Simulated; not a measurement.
Ds, 110 electrons, occupied as [Rn] 5f14 6d9 7s1 (a chosen configuration; the ground configuration is not known). Method: scalar-relativistic Kohn-Sham, PBE, spin-unpolarised, spherical densities, finite nucleus; Fermi nuclear charge, rms radius 6.05 fm (estimated from 0.836 A^(1/3) + 0.57 fm); computed with a radial shooting solver on a logarithmic mesh with Libxc functionals.

Local quantities along the radius. ELF = 1/(1 + alpha^2) is the electron localisation function; alpha = (tau - tau_W)/tau_unif compares the Pauli kinetic energy density with that of the uniform gas; s = |grad rho|/(2 (3 pi^2)^(1/3) rho^(4/3)) is the reduced gradient. tau is taken from the large components.

r (bohr)	ELF	alpha	s
0.001004	1.000	0.01821	0.9600
0.001168	1.000	0.02074	0.9054
0.001371	0.999	0.02409	0.8565
0.001596	0.999	0.02815	0.8180
0.001873	0.999	0.03370	0.7854
0.00218	0.998	0.04069	0.7618
0.002559	0.997	0.05066	0.7445
0.002979	0.996	0.06380	0.7352
0.003496	0.993	0.08350	0.7328
0.004102	0.987	0.1126	0.7377
0.004776	0.977	0.1541	0.7484
0.005604	0.953	0.2212	0.7646
0.006524	0.907	0.3204	0.7811
0.007656	0.812	0.4819	0.7921
0.008913	0.666	0.7077	0.7842
0.01046	0.493	1.014	0.7380
0.01218	0.375	1.292	0.6450
0.01429	0.334	1.413	0.5072
0.01664	0.377	1.285	0.3814
0.01952	0.496	1.008	0.3013
0.02273	0.629	0.7676	0.2861
0.02667	0.726	0.6139	0.3181
0.0313	0.754	0.5712	0.3774
0.03644	0.708	0.6422	0.4394
0.04276	0.571	0.8660	0.4795
0.04978	0.413	1.193	0.4465
0.05841	0.348	1.368	0.3215
0.068	0.431	1.148	0.2121
0.0798	0.598	0.8206	0.2020
0.0929	0.691	0.6690	0.2713
0.109	0.657	0.7225	0.3706
0.1269	0.491	1.018	0.4218
0.1489	0.340	1.393	0.3292
0.1748	0.413	1.192	0.1786
0.2035	0.607	0.8052	0.1782
0.2388	0.705	0.6476	0.2926
0.278	0.643	0.7457	0.4363
0.3262	0.415	1.187	0.5230
0.3798	0.290	1.566	0.3800
0.4457	0.449	1.109	0.2057
0.5188	0.628	0.7693	0.2413
0.6088	0.634	0.7590	0.3543
0.7088	0.542	0.9185	0.4458
0.8318	0.453	1.100	0.4842
0.9683	0.449	1.107	0.4805
1.136	0.507	0.9866	0.4960
1.333	0.540	0.9238	0.5527
1.552	0.516	0.9684	0.6264
1.822	0.461	1.081	0.7126
2.121	0.409	1.203	0.8145
2.489	0.354	1.350	0.9754
2.897	0.289	1.570	1.218
3.4	0.200	2.002	1.619
3.958	0.114	2.793	2.216
4.645	0.048	4.470	3.236
5.407	0.016	7.933	4.920
6.346	0.003	16.95	8.233
7.387	0.001	41.23	14.48
8.669	0.000	127.7	28.59

On this mesh the ELF has minima near r = 0.014, 0.058, 0.15, 0.38, 0.97 bohr, which separate the shells, and maxima near 0.031 (0.75), 0.093 (0.69), 0.24 (0.70), 0.61 (0.63), 1.3 (0.54).

Self-consistent cycle (total energy in hartree, residual of the potential): 1: -44673.22971, 2e+01; 2: -44678.01843, 1e+01; 3: -44675.41826, 2e+00; 4: -44674.28475, 2e-01; 5: -44674.29383, 1e-02; 6: -44674.29378, 7e-03; 7: -44674.29593, 3e-03; 8: -44674.29594, 3e-03; 9: -44674.29597, 6e-04; 10: -44674.29596, 2e-06; 11: -44674.29596, 9e-06; 12: -44674.29596, 8e-08; 13: -44674.29596, 3e-08; 14: -44674.29596, 9e-10.

Run time: the run behind this took 0.21 s of wall time on one thread (processor not recorded).
